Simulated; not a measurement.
Final energies of AgF in kcal/mol relative to the state "singlet", each level at its own relaxed geometry (unnamed code in def2-TZVP with def2 ECPs; correlated levels with the program's default frozen cores; open shells unrestricted; singlets unrestricted at PBE, unrestricted at r2SCAN, unrestricted at B3LYP (VWN5), unrestricted at PBE0, unrestricted at CCSD(T)). Multiplicity 5 is not shown (unconverged, doubtful, dissociated or too high). These are local relaxations, not a global search.

The multiplicity alone is fixed; the levels may sit in different spatial states of the open shells.

CCSD(T) started from a stationary point reached with PBE0/def2-TZVP with def2 ECPs, and so inherits that basin.

The structure taken as zero, at frozen-core CCSD(T)/def2-TZVP with def2 ECPs:

```xyz
2

Ag    -0.5354    -0.4552    -0.7021
F      0.5354     0.4552     0.7021
```
Charge 0, spin multiplicity 1.

```
state          ends at CCSD(T) as   PBE  r2SCAN  B3LYP (VWN5)  PBE0  CCSD(T)
-------  ------------------------  ----  ------  ------------  ----  -------
singlet  bonds of the start (C∞v)   0.0     0.0           0.0   0.0      0.0
triplet  bonds of the start (C∞v)  57.3    55.0          59.7  60.9      ___
```

Q: Estimate the withheld CCSD(T) energies.

A: 
- triplet, CCSD(T): 66.4

Frozen orbitals beyond the core potentials: 1. Spin–orbit coupling is left out, which matters for heavy atoms.
